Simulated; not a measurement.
Reactions of dimethyl telluride.

Computed with an electronic-structure code on PBE0-D4/def2-TZVP structures; ΔE is electronic, products minus reactants. CCSD(T)/CBS is the MP2 limit (def2-TZVPP, def2-QZVPP) plus CCSD(T) − MP2 in def2-TZVPP, frozen cores. This one scheme is used for every species, atoms too. DFT in def2-TZVPP. B3LYP here is the variant with VWN-RPA as its local correlation; programs differ in this. Open shells (•) are unrestricted, without spin–orbit coupling. def2 core potentials past Kr. Bonds to Te are less sure, by a few kJ/mol each and by 10 to 20 or more in all where they break to atoms, as the def2 sets lack core-valence functions. Each species was taken in one conformer, which may not be the lowest.

```json
{"reaction": "dimethyl telluride + disilane → `C[Te][SiH2][SiH3]` + CH₄", "ωB97X-V (kcal/mol)": "-24.0", "B3LYP-D4 (kcal/mol)": "-25.1", "CCSD/CBS(def2) (kcal/mol)": "-24.4", "PBE-D4 (kcal/mol)": "-25.9", "CCSD(T)/CBS(def2) (kcal/mol)": "-24.8"}
{"reaction": "dimethyl telluride → `[CH2][Te]C`• + H•", "ωB97X-V (kcal/mol)": "104.1", "B3LYP-D4 (kcal/mol)": "102.6", "CCSD/CBS(def2) (kcal/mol)": "104.8", "PBE-D4 (kcal/mol)": "100.0", "CCSD(T)/CBS(def2) (kcal/mol)": "105.1"}
{"reaction": "dimethyl telluride + `BF` → `C[Te]BF` + CH₄", "ωB97X-V (kcal/mol)": "-23.2", "B3LYP-D4 (kcal/mol)": "-24.0", "CCSD/CBS(def2) (kcal/mol)": "-22.7", "PBE-D4 (kcal/mol)": "-26.5", "CCSD(T)/CBS(def2) (kcal/mol)": "-23.3"}
{"reaction": "dimethyl telluride + `C=N` → `C[Te]C=N` + CH₄", "ωB97X-V (kcal/mol)": "-4.8", "B3LYP-D4 (kcal/mol)": "-6.7", "CCSD/CBS(def2) (kcal/mol)": "-3.9", "PBE-D4 (kcal/mol)": "-8.1", "CCSD(T)/CBS(def2) (kcal/mol)": "-4.6"}
```

Largest T1 diagnostic: 0.019, for `[CH2][Te]C`•.

Wall times of runs on species here (4 to 12 atoms): PBE-D4/def2-TZVPP single point (9 runs), 0.3 to 4.5 s each; wB97X-V/def2-TZVPP single point (9 runs), 0.75 to 15 s each; MP2/def2-QZVPP single point (6 runs), 8.5 to 34 s each; CCSD(T)/def2-TZVPP single point (9 runs), 0.55 s to 5.2 min each. They ran on 2 to 4 threads of various Arm Neoverse and Intel Xeon processors (where recorded). Some hosts were shared, so the times are rough. The program was a development build.
